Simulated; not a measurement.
The berkelium ion Bk10+, 87 electrons, occupied as [Hg] 5f5 6p2. Calculated with a radial shooting solver on a logarithmic mesh with Libxc functionals: scalar-relativistic Kohn-Sham, LDA (Slater exchange, VWN5 correlation), spin-polarised, spherical densities, finite nucleus; open shells are filled with parallel spins first (spin-orbit coupling, left out, can overturn this in heavy ions); Fermi nuclear charge, rms radius 5.82 fm (estimated from 0.836 A^(1/3) + 0.57 fm). Some entries of the table are withheld. Estimate them.

orbital  occ.  eigenvalue (eV)  r(max) (bohr)
1s up       1        -132123.2       0.007367
1s down     1        -132123.0       0.007367
2s up       1        -25350.52        0.04447
2s down     1        -25350.38        0.04447
2p up       3        -20696.67        0.03858
2p down     3        -20696.52        0.03858
3s up       1        -6627.873         0.1263
3s down     1        -6626.962         0.1263
3p up       3        -5351.711         0.1304
3p down     3        -5350.759         0.1304
3d up       5        -4329.175         0.1068
3d down     5        -4328.387         0.1068
4s up       1        -1856.230         0.2803
4s down     1        -1855.494         0.2804
4p up       3        -1439.857         0.3022
4p down     3        -1439.152         0.3022
4d up       5        -1051.076         0.3047
4d down     5        -1050.303         0.3047
4f up       7        -650.4557         0.2614
4f down     7        -649.4410         0.2615
5s up       1        -543.4610         0.5735
5s down     1        -540.5370         0.5727
5p up       3        -410.1357         0.6393
5p down     3        -406.5905         0.6382
5d up       5              (1)         0.7132
5d down     5              (2)         0.7111
6s up       1        -197.3699          1.159
6s down     1        -192.1675          1.158
6p up       2        -157.6617          1.334
6p down     0        -152.8110          1.336
5f up       5        -152.3493         0.8507
5f down     0        -147.5210         0.8453

Answer. 
(1) 5d up eigenvalue (eV): -277.5233
(2) 5d down eigenvalue (eV): -273.3703

Cost: the run behind this needed 0.33 s of wall time on one thread (processor not recorded).
